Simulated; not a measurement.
Reactions of CH4GeO2 (`O=C[O][GeH3]`).

Program: an electronic-structure code. Geometries: PBE0-D4/def2-TZVP. ΔE: electronic, gas phase. CCSD(T)/CBS is the MP2 limit (def2-TZVPP, def2-QZVPP) plus CCSD(T) − MP2 in def2-TZVPP, frozen cores. This one scheme is used for every species. DFT in def2-TZVPP. For Ga, Ge outer-core shells are correlated without core-valence functions, which leaves a few kJ/mol of doubt a bond. Scalar relativity is left out up to krypton. One conformer a species, not always the lowest.

| reaction | CCSD(T)/CBS(def2) (kJ/mol) |
| --- | --- |
| `O=C[O][GeH3]` + `C=CN[SiH2]Cl` → `C=C[N]([GeH3])[SiH2]Cl` + `O=CO` | 20 |
| `O=C[O][GeH3]` + `N[SiH](S)Cl` → `N[Si](S)(Cl)C=O` + `[OH][GeH3]` | ? |
| `O=C[O][GeH3]` + `C#CO` → `C#COC=O` + `[OH][GeH3]` | 38 |
| `O=C[O][GeH3]` + `O[BH][GaH2]` → `O[BH][GaH][GeH3]` + `O=CO` | -12 |
| `O=C[O][GeH3]` + `C=[CH][GaH2]` → `C=[CH][GaH][GeH3]` + `O=CO` | ? |
| `O=C[O][GeH3]` + `BN` → `B[NH][GeH3]` + `O=CO` | 34 |
| `O=C[O][GeH3]` + `C[SiH](F)CN` → `C[SiH](F)[GeH3]` + `NCOC=O` | 65 |
| `O=C[O][GeH3]` + `NB(O)Cl` → `NB(Cl)[O][GeH3]` + `O=CO` | 16 |

Q: Fill in the missing values. (Best estimate.)

A: the program gave: `O=C[O][GeH3]` + `N[SiH](S)Cl` → `N[Si](S)(Cl)C=O` + `[OH][GeH3]`: +67.8 kJ/mol; `O=C[O][GeH3]` + `C=[CH][GaH2]` → `C=[CH][GaH][GeH3]` + `O=CO`: -10.8 kJ/mol.

Largest T1 diagnostic: 0.016, for `O=CO`.

Wall-clock times of runs on species here (5 to 14 atoms): PBE0-D4/def2-TZVPP single point (20 runs), 0.4 to 9 s each on 2 to 4 threads, plus one NVIDIA H100 GPU for one of the runs; PBE0-D4/def2-TZVP vibrational analysis (16 runs), 9 s to 3 min each on 2 to 4 threads. They ran on various AMD EPYC, Arm Neoverse and Intel Xeon processors (where recorded). Some hosts and some GPUs were shared with other jobs. The program was a development build.
